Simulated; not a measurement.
Cost and result up the ladder for InH2(OEt) (C₂H₇InO) (11 atoms). Charge 0, multiplicity 1. Geometry: r2SCAN-D4/def2-SVP.

```xyz
11

In   -1.858    0.184    1.143
H    -2.427    0.663    2.684
H    -2.610   -0.401   -0.285
O     0.137    0.413    1.176
C     1.124    0.187    0.210
C     0.620   -0.310   -1.135
H     1.694    1.127    0.055
H     1.857   -0.545    0.611
H     1.454   -0.459   -1.840
H     0.090   -1.272   -1.031
H    -0.079    0.414   -1.589
```

The program on 4 threads of Arm Neoverse V2 on a shared host. Times are rough, and most runs start from the orbitals of an earlier one. ωB97M-V/def2-TZVP serves as the yardstick here, not as an exact answer. Differences are given only for rows in sets of like size (and for xTB, whose basis is part of the method), since another set adds its own error. Binding counts from free atoms at the same level (In doublet, H doublet, O triplet, C triplet; other spins of the atoms weren't run), without zero-point energy or a counterpoise term.

In the def2 sets In takes a core potential, while STO-3G treats all electrons; there is no spin–orbit coupling. LC-ωPBE has ω = 0.4 bohr⁻¹. Correlated methods freeze 7 core orbitals; core or outer-core shells of In are correlated, in sets that lack core-valence functions.

Correlated methods converge slowly with the basis.

```csv
level,functions,wall time,binding energy per atom (eV),difference from ωB97M-V/def2-TZVP (eV)
HF/STO-3G,49,0.25 s,3.36,–
PBE-D4/def2-SVP,103,0.95 s,3.53,–
LDA (SPW92)/def2-TZVP,185,1.1 s,3.96,0.49
PBE0-D4/def2-SVP,103,1.1 s,3.47,–
PBE-D4/def2-TZVP,185,1.6 s,3.51,0.04
HF/def2-TZVP,185,1.7 s,2.50,-0.97
LC-ωPBE/def2-TZVP,185,2.4 s,3.46,-0.01
r2SCAN-D4/def2-TZVP,185,3.1 s,3.47,0.00
PBE0-D4/def2-TZVP (with forces),185,3.2 s,3.45,-0.02
BLYP-D4/def2-TZVP,185,3.3 s,3.44,-0.03
ωB97M-V/def2-TZVP,185,7 s,3.47,0.00
B97M-V/def2-TZVP,185,9 s,3.48,0.01
CCSD(T)/def2-TZVP,185,64 s,3.34,-0.13
```
